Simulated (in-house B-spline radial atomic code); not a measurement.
The outermost shell (largest non-relativistic mean radius) with and without relativity; Dirac values are averaged over j. Computed with a radial B-spline atomic code at the basis-set limit: non-relativistic Hartree-Fock and Dirac-Hartree-Fock, averages of the configuration (point nuclei without relativity, finite nuclei with it).

| ion | configuration | outermost shell | radius non-relativistic (bohr) | radius Dirac (bohr) | radius change (%) | level non-relativistic (eV) | level Dirac (eV) | spin-orbit splitting (eV) |
| --- | --- | --- | --- | --- | --- | --- | --- | --- |
| Be | [He] 2s2 | 2s | 2.6494 | 2.6489 | -0.017797 | -8.416 | -8.4171 | - |
| Ne | [He] 2s2 2p6 | 2p | 0.96527 | 0.96514 | -0.013322 | -23.141 | -23.124 | 0.12414 |
| Sc | [Ar] 3d1 4s2 | 4s | 3.9597 | 3.938 | -0.54799 | -5.717 | -5.7531 | - |
| Cd | [Kr] 4d10 5s2 | 5s | 3.2375 | 3.0888 | -4.5928 | -7.207 | -7.6584 | - |
| Pr | [Xe] 4f3 6s2 | 6s | 5.0466 | 4.8342 | -4.2097 | -4.466 | -4.6737 | - |
| Gd | [Xe] 4f7 5d1 6s2 | 6s | 4.554 | 4.276 | -6.1046 | -5.033 | -5.4374 | - |
| Ho | [Xe] 4f11 6s2 | 6s | 4.6567 | 4.3763 | -6.0201 | -4.840 | -5.1672 | - |
| W | [Xe] 4f14 5d4 6s2 | ? | ? | ? | ? | ? | ? | ? |
| Re | [Xe] 4f14 5d5 6s2 | 6s | 3.6942 | 3.277 | -11.292 | -6.386 | -7.5724 | - |
| Au | [Xe] 4f14 5d10 6s1 | ? | ? | ? | ? | ? | ? | ? |
| Tl | [Xe] 4f14 5d10 6s2 6p1 | ? | ? | ? | ? | ? | ? | ? |
| At | [Xe] 4f14 5d10 6s2 6p5 | 6p | 2.7022 | 2.6242 | -2.8849 | -10.337 | -10.486 | 3.4753 |
| Mt | [Rn] 5f14 6d7 7s2 | 7s | 3.8493 | 2.7739 | -27.937 | -6.124 | -10.431 | - |

(1) Fill in the row of W.

(2) Fill in the row of Au.

(3) Fill in the row of Tl.

Answers

(1) outermost shell: 6s; radius non-relativistic (bohr): 3.7981; radius Dirac (bohr): 3.3946; radius change (%): -10.624; level non-relativistic (eV): -6.196; level Dirac (eV): -7.2568.

(2) outermost shell: 6s; radius non-relativistic (bohr): 3.7006; radius Dirac (bohr): 3.0609; radius change (%): -17.285; level non-relativistic (eV): -6.008; level Dirac (eV): -7.9368.

(3) outermost shell: 6p; radius non-relativistic (bohr): 3.9263; radius Dirac (bohr): 3.8471; radius change (%): -2.0164; level non-relativistic (eV): -5.235; level Dirac (eV): -5.1198; spin-orbit splitting (eV): 0.94725.

Timing: 26 timed runs behind this took 0.02 to 2.9 s of wall time each (median 0.28 s), on one thread (processor not recorded).
